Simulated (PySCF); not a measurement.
## Input and output

Ac(CN)3 (singlet). PySCF 2.14.0, RKS B3LYP, Ac Stuttgart RSC 1997 with ECP60, C def2-SVP, N def2-SVP; non-relativistic Hamiltonian with scalar-relativistic core potentials where named; density fitting; no spin-orbit coupling. Purpose: singlet excitations, Tamm-Dancoff B3LYP.

```python
mol = gto.M(atom='''
Ac     0.00000     0.00000     0.61889
C      2.41091     0.00000    -0.16961
N      3.58221     0.00001    -0.32054
C     -1.20546     2.08791    -0.16961
N     -1.79111     3.10228    -0.32054
C     -1.20545    -2.08791    -0.16961
N     -1.79110    -3.10229    -0.32054''',
    basis={'Ac': 'Stuttgart RSC 1997', 'C': 'def2-SVP', 'N': 'def2-SVP'},
    ecp={'Ac': 'Stuttgart RSC 1997'},
    charge=0, spin=0)
mf = dft.RKS(mol, xc='B3LYP')
mf.grids.atom_grid = (50, 194)  # f atoms: unpruned, at least (60, 302)
mf = mf.density_fit()  # fitting sets: Ac AutoAux, C def2-universal-JKFIT, N def2-universal-JKFIT
mf.conv_tol = 1e-08; mf.max_cycle = 55
mf.kernel(dm0)  # dm0: converged density of the relaxed state
td = mf.TDA(); td.nstates = 8; td.kernel()
```

Run from Python with OMP_NUM_THREADS=4; the lines above give its settings. Where DIIS fails, smearing, a level shift and second-order steps follow.
It took 100 s on 4 threads of Arm Neoverse V1 (shared host), from an already converged density.

Question: Where do the frontier levels lie, over both spins?

Answer: HOMO -9.18 eV, LUMO -3.58 eV. 

Question: What does the SCF print?

Answer: 
```
init E= -654.059647658172
cycle= 1 E= -654.061469746098  delta_E= -0.00182  |g|= 0.061  |ddm|= 1.59
cycle= 2 E= -654.05520641638  delta_E= 0.00626  |g|= 0.174  |ddm|= 0.309
cycle= 3 E= -654.062535858107  delta_E= -0.00733  |g|= 0.016  |ddm|= 0.137
cycle= 4 E= -654.062612858606  delta_E= -7.7e-05  |g|= 0.00318  |ddm|= 0.0317
cycle= 5 E= -654.062615208088  delta_E= -2.35e-06  |g|= 0.000346  |ddm|= 0.0137
cycle= 6 E= -654.062615234247  delta_E= -2.62e-08  |g|= 0.00016  |ddm|= 0.00109
cycle= 7 E= -654.062615238416  delta_E= -4.17e-09  |g|= 2.18e-05  |ddm|= 0.000671
Extra cycle  E= -654.06261523818  delta_E= 2.36e-10  |g|= 3.9e-05  |ddm|= 0.0001
converged SCF energy = -654.06261523818
```

Question: What are the Mulliken charges and spins?

Answer: 
```
atom  charge (e)  spin (e)
 Ac1       1.177     0.000
  C2      -0.300     0.000
  N3      -0.092     0.000
  C4      -0.300     0.000
  N5      -0.092     0.000
  C6      -0.300     0.000
  N7      -0.092     0.000
```

Question: Which singlet excitations follow (Tamm-Dancoff, 8 states)?

Answer: 
```json
{"state": "1", "eV": "4.76", "oscillator strength": "0.0018"}
{"state": "2", "eV": "4.76", "oscillator strength": "0.0018"}
{"state": "3", "eV": "4.92", "oscillator strength": "0.0000"}
{"state": "4", "eV": "4.93", "oscillator strength": "0.0000"}
{"state": "5", "eV": "4.98", "oscillator strength": "0.0088"}
{"state": "6", "eV": "4.98", "oscillator strength": "0.0088"}
{"state": "7", "eV": "5.10", "oscillator strength": "0.0001"}
{"state": "8", "eV": "5.10", "oscillator strength": "0.0001"}
```
Functionals without range separation put charge-transfer states too low; the basis has no diffuse functions.

The geometry was relaxed with PBE (Ac Stuttgart RSC 1997 with ECP60, C def2-SVP, N def2-SVP).
